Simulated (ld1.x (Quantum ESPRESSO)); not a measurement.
## Plane-wave convergence, TM potential for Bk (Z = 97)

ld1.x (Quantum ESPRESSO) 7.5 input, shortened:

```
&input
   title='Bk', zed=97., rel=1, dft='PBE', iswitch=3,
   config='[Rn] 5f9 6d0 7s1.75 7p0.25'
 /
 &inputp
   pseudotype=2, tm=.true., lloc=1,
   nlcc=.false.
 /
4
7S  1  0   1.75   0.00  2.50  2.50  0.0
6D  3  2   0.00   0.00  2.65  2.65  0.0
5F  4  3   9.00   0.00  1.50  1.50  0.0
7P  2  1   0.25   0.00  3.35  3.35  0.0
 &test
   configts(1)='5f9 6d0 7s1.75 7p0.25'
 /
```

The pseudo-atom Hamiltonian at the reference potential is diagonalised in spherical Bessel functions j_l(qr) that vanish at 20 bohr, with q² up to the cutoff. All-electron valence levels (Ry): 7s -0.3108, 6d -0.0900, 5f -0.2967, 7p -0.0819.

Task: How do the lowest levels (Ry) of each channel move with the cutoff, and are there ghosts?

Result:

| cutoff (Ry) | s #1 | s #2 | d #1 | f #1 | f #2 | p #1 | Σ f·Δε (mRy) |
| --- | --- | --- | --- | --- | --- | --- | --- |
| 8 | -2.7662 | -0.3031 | -0.0803 | 0.0795 | 0.1960 | -0.0801 | 3399.5 |
| 15 | -2.7734 | -0.3091 | -0.0899 | 0.0795 | 0.1960 | -0.0817 | 3388.5 |
| 30 | -2.7941 | -0.3105 | -0.0900 | 0.0795 | 0.1959 | -0.0817 | 3386.1 |
| 45 | -2.7992 | -0.3108 | -0.0900 | 0.0795 | 0.1957 | -0.0817 | 3385.5 |
| 60 | -2.7997 | -0.3108 | -0.0900 | 0.0793 | 0.1933 | -0.0817 | 3384.3 |
| 90 | -2.7998 | -0.3108 | -0.0900 | -0.2380 | 0.0796 | -0.0817 | 528.5 |
| 140 | -2.7998 | -0.3108 | -0.0900 | -0.2965 | 0.0796 | -0.0817 | 1.7 |
| 200 | -2.7998 | -0.3108 | -0.0900 | -0.2966 | 0.0796 | -0.0817 | 0.5 |
| 400 | -2.7998 | -0.3108 | -0.0900 | -0.2967 | 0.0796 | -0.0817 | 0.0 |

Result: ghost state, extra bound levels that the all-electron valence spectrum of the same l lacks: s at -38.1 eV (a true bound ghost makes a file unfit for plane-wave use); 10 mRy is reached at 140 Ry and 1 mRy at 160 Ry.

Its largest configuration-test error is -1167 meV.

Run time: the run behind this took 3.7 s of wall time on one thread (processor not recorded).
